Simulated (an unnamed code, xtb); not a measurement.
One start relaxed at several levels (xtb for GFN2-xTB, else the unnamed code in def2-TZVP; the unnamed code runs unrestricted): [GaCl3]+ (intended: bonds Ga1–Cl2, Ga1–Cl3, Ga1–Cl4), all coordinates scaled by 0.88.

```xyz
4

Ga     0.0000     0.0000     0.0000
Cl     0.9358    -1.4259     0.6829
Cl    -1.8350    -0.0553    -0.0724
Cl     0.8991     1.4812    -0.6106
```
Charge +1, spin multiplicity 2.

Bonds are judged by distance (1.2 times the sum of covalent radii, 1.32 for bridging hydrogen, 1.5 where pieces are held stiffly; atoms across a flat four-ring of two O, N, S or halogen bridges, and doubly bridged s-block atoms, are not joined).

The multiplicity alone is fixed; the levels may sit in different spatial states.

```json
[
 {"level": "GFN2-xTB", "first stationary point": "minimum", "lowering from it (kcal/mol)": "0.0", "final structure": "same bonds", "point group": "D3h", "Cl–Ga bonds (Å)": "2.126", "lowest mode (cm⁻¹)": "57", "rough cost (core-s, shared machine)": "-"},
 {"level": "PBE", "first stationary point": "minimum", "lowering from it (kcal/mol)": "0.0", "final structure": "same bonds", "point group": "D3h", "Cl–Ga bonds (Å)": "2.142", "lowest mode (cm⁻¹)": "42", "rough cost (core-s, shared machine)": "300"},
 {"level": "PBE0", "first stationary point": "not tested (no Hessian)", "lowering from it (kcal/mol)": "0.0", "final structure": "same bonds", "point group": "D3h", "Cl–Ga bonds (Å)": "2.119", "lowest mode (cm⁻¹)": "-", "rough cost (core-s, shared machine)": "400"}
]
```

GFN2-xTB: This xTB method has no spin polarisation; the multiplicity only sets the occupations.
PBE: At the end point <S²> = 0.75.
PBE0: At the end point <S²> = 0.76.
